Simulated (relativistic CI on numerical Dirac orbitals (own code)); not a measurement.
Computed by Dirac-Coulomb-Breit CI, orbitals from a KLI potential per configuration, model QED, unscaled Slater integrals (own radial code, finite nucleus).

CI space (outside the closed core [Ne]): 3s2, 3s 3p, 3p2, 3s 3d, 3d2, 3p 3d, 3p 4s, 3d 4s, 3s 4s, 3s 4p, 3s 4d, 3s 4f, 3s 5s, 3s 5p, 4s2, 3s 5d, 3s 5f, 3s 5g, 3s 6s, 3s 6p, 3s 6d. Levels of other configurations are missing.

At this charge energies of transitions that change n are usually good to better than 1 %, and those within a shell (Δn = 0) to a few per cent.

Outline of the computed level scheme of Pa LXXX. Lowest level of each configuration: 3s2 1S_0 at 0.00 eV; 3s 3p 3P°_0 at 198.28 eV; 3p2 3P_0 at 470.03 eV; 3s 3d 3D_1 at 1485.91 eV; 3p 3d 3F°_2 at 1697.85 eV; 3d2 3F_2 at 2990.59 eV; 3s 4s 3S_1 at 5371.44 eV; 3s 4p 3P°_0 at 5473.89 eV; 3p 4s 3P°_0 at 5605.29 eV.

Some strong electric-dipole decays among the lowest 43 levels: 3s 4s 1S_0 → 3s 3p 1P°_1 (1.5e+14 s⁻¹); 3p 4s 3P°_0 → 3p2 3P_1 (1.5e+14 s⁻¹); 3s 4s 3S_1 → 3s 3p 3P°_2 (1.3e+14 s⁻¹); 3s 4p 3P°_1 → 3s2 1S_0 (1.1e+14 s⁻¹); 3s 4p 1P°_1 → 3s2 1S_0 (9.4e+13 s⁻¹); 3p 4s 3P°_1 → 3p2 1D_2 (8.7e+13 s⁻¹); 3s 4s 1S_0 → 3s 3p 3P°_1 (3.8e+13 s⁻¹); 3s 4s 3S_1 → 3s 3p 3P°_1 (3.2e+13 s⁻¹).

LS names give the leading component of a level, which can be under half, so a name can repeat, a term be missing and a line seem to break the LS rules.

Run time: the calculation behind this needed 1.3 s of wall time on one thread (processor not recorded).
